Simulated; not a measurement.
MP2, SCS-MP2 and SOS-MP2 from spin components

System: C2H6BFO (SMILES COB(C)F), singlet, at a GFN2-xTB geometry. Level: MP2/def2-SV(P). Sums are taken with unrounded values, so a last digit can differ.

Here is a job for the program.
Input:
```yaml
crystal:
  periodic: [false, false, false]
  atoms:
    - {symbol: B, position_ang: [-0.02726911, 0.00952520, 0.51280596]}
    - {symbol: F, position_ang: [-0.42472207, -0.56170126, 1.65631313]}
    - {symbol: C, position_ang: [0.75389314, 1.39538477, 0.57643490]}
    - {symbol: H, position_ang: [1.73902482, 1.32154115, 0.12048735]}
    - {symbol: H, position_ang: [0.88773193, 1.71693558, 1.60441521]}
    - {symbol: H, position_ang: [0.21571706, 2.18165229, 0.05086812]}
    - {symbol: O, position_ang: [-0.35905890, -0.69644921, -0.56651743]}
    - {symbol: C, position_ang: [-0.08104491, -0.35917147, -1.90116308]}
    - {symbol: H, position_ang: [0.55461067, -1.13689844, -2.33002145]}
    - {symbol: H, position_ang: [-1.02384698, -0.32798179, -2.45118360]}
    - {symbol: H, position_ang: [0.42098833, 0.60675044, -1.98490499]}
basis:
  gaussian:
    orbitals: def2-SV_P_.json
magnetization: {spin_polarized: false}
correlation: {method: mp2}
```
The basis file holds def2-SV(P) in the JSON format of the Basis Set Exchange.

It gave an SCF energy of -278.103659 Eh, a same-spin correlation energy of -0.176652 Eh and an opposite-spin one of -0.513827 Eh.

Problem. Work out the MP2, SCS-MP2 (6/5 and 1/3) and SOS-MP2 (1.3 and 0) correlation and total energies.

Solution. MP2: -0.513827 + (-0.176652) = -0.690479 Eh, total -278.794138 Eh, as the program printed. SCS-MP2: 1.2 × (-0.513827) + (-0.176652)/3 = -0.675477 Eh, total -278.779135 Eh. SOS-MP2: 1.3 × (-0.513827) = -0.667976 Eh, total -278.771634 Eh. Opposite spins carry 74 % of the MP2 correlation; same-spin pairs are already kept apart by exchange.
